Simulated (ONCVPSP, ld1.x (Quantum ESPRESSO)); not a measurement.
## Pseudopotentials across the periodic table

Generated with ld1.x 7.5 (TM, RRKJ, ultrasoft, PAW), atompaw 4.2 or ONCVPSP 4.0.1. The cutoff is in Ry: for ld1.x and atompaw files where the sum of valence levels is converged to 10 mRy in a Bessel basis, for ONCV files where the hardest occupied wave has 1 mHa per electron of residual kinetic energy. The error is the largest all-electron minus pseudo excitation energy over each file’s own test configurations (ionisations up to +4, promotions, holes and added fractions of an electron), all of which were solved. The labels leave out finer settings (local radius, basis sizes, second energies), which also bear on the numbers. Spin-polarised tests are not counted. The rows are a selection from randomly drawn settings: files with unsolved tests, undetermined cutoffs or missed reference levels are left out.

A true bound ghost makes a file unfit for plane-wave use even where its test errors are small: the radial tests pick states by their node count and pass the ghost by.

```csv
element,potential,cutoff (Ry),largest error (meV),bound ghosts
O,"TM, PBEsol, non-relativistic, rc 0.55/1.35/1.30 (spd), local smoothed, core correction no, reference 2s2 2p4",260,+517,none
Ar,"ONCV, PBEsol, scalar-relativistic, rc 1.10/1.45 (sp), local smoothed, core correction yes, reference 3s2 3p6, qcut 7.4/3.9, projectors 2/1",40,+161,s
Ga,"TM, PBEsol, scalar-relativistic, rc 1.65/2.25 (sp), local s, core correction no, reference 4s2 4p1",15,+58,none
Ce,"ONCV, Wu-Cohen, scalar-relativistic, rc 2.20/2.95/2.60/1.25 (spdf), local smoothed, core correction yes, reference 4f1 5s2 5p6 5d1 6s1.5, qcut 5.9/4.7/4.3/14.1, projectors 2/1/3/2",156,-5.9,"s, p"
Ir,"ONCV, BLYP, scalar-relativistic, rc 2.60/2.30/2.45/0.95 (spdf), local smoothed, core correction no, reference 4f14 5d7.5 6s1.5, qcut 2.8/3.6/6.6/18.4, projectors 2/2/2/2",291,+83,"s, p"
Po,"ONCV, PBE, fully relativistic, rc 1.45/2.25/1.65 (spd), local s, core correction yes, reference 5d10 6s2 6p2, qcut 4.1/4.4/8.6, projectors 0/1/3",197,-69,none
Pu,"ONCV, LDA (Perdew-Zunger), non-relativistic, rc 2.50/2.85/1.35/1.05 (spdf), local smoothed, core correction no, reference 5d10 5f6 6s2 6p6 7s2, qcut 5.1/5.8/10.2/11.7, projectors 2/2/2/2",134,+50,"s, p"
```

**Question.** Fill in the row for Ce: ONCV, PBE, fully relativistic, rc 2.75/3.00/2.75/0.95 (spdf), local smoothed, core correction no, reference 4f1 5s2 5p6 5d1 6s1.5, qcut 4.1/4.5/3.3/19.8, projectors 2/3/2/2.

**Answer.** cutoff 286 Ry, largest error -2.2 meV, bound ghosts: s, p3/2, p1/2, d3/2.

Timing: 8 timed runs behind this took 2.6 to 10 s of wall time each (median 6.4 s), on one thread (processor not recorded).
